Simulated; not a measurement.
Calculated with an electronic-structure code (gas phase, PBE0-D4/def2-TZVP geometries, no zero-point term in ΔE). CBS: MP2 limit from def2 TZ/QZ plus the TZ coupled-cluster correction, frozen cores. This one scheme is used for every species. DFT in def2-TZVPP. One conformer a species, not always the lowest.

Consider the formal exchange of groups at the Al–F bond: `[OH][Al]([OH])[F]` + ethylene → `C=[CH][Al]([OH])[OH]` + H–F.

```
             level  ΔE (kcal/mol)  difference from CCSD(T)/CBS
         r2SCAN-D4           41.9                          1.0
           ωB97M-V           41.0                          0.1
               PBE           39.7                         -1.2
              PBE0           40.1                         -0.8
     HF/def2-TZVPP           45.5                          4.6
    MP2/def2-TZVPP           41.3                          0.4
SCS-MP2/def2-TZVPP           42.3                          1.4
     HF/def2-QZVPP           45.9                          5.0
SCS-MP2/def2-QZVPP           42.4                          1.5
      HF/CBS(def2)           46.0                          5.1
       CCSD(T)/CBS           40.9                            0
```

Largest T1 diagnostic among the species: 0.013.

The D4 term adds −1.6 kcal/mol with B3LYP and −0.9 kcal/mol with PBE0; it sums over pairs of atoms, weighted by their polarisabilities, and B3LYP, whose exchange is more repulsive, gets the larger term. In def2-TZVPP, CCSD(T) changes the Hartree–Fock value by −4.5 kcal/mol (the triples alone add −0.9 kcal/mol) and MP2 changes it by −4.2 kcal/mol.

B3LYP here is the variant with VWN-RPA as its local correlation; programs differ in this.

CCSD(T)/CBS has its own doubt, a few kJ/mol and more with outer-core shells, so smaller differences from it don't rank the levels.

Wall times of runs on species here (2 to 10 atoms): PBE0-D4/def2-TZVPP single point (4 runs), 0.15 to 3.2 s each on 2 to 4 threads; CCSD(T)/def2-QZVPP single point (2 runs), 0.75 to 7 s each on 2 threads, plus one NVIDIA H100 GPU for one of the runs; PBE0-D4/def2-TZVP relaxation (4 runs), 0.76 to 22 s each on 2 to 4 threads; CCSD(T)/def2-TZVPP single point (4 runs), 0.25 s to 1.9 min each on 2 to 4 threads. They ran on AMD EPYC 7R13 or Arm Neoverse V1 (where recorded). Some hosts and some GPUs were shared with other jobs. The program was a development build.
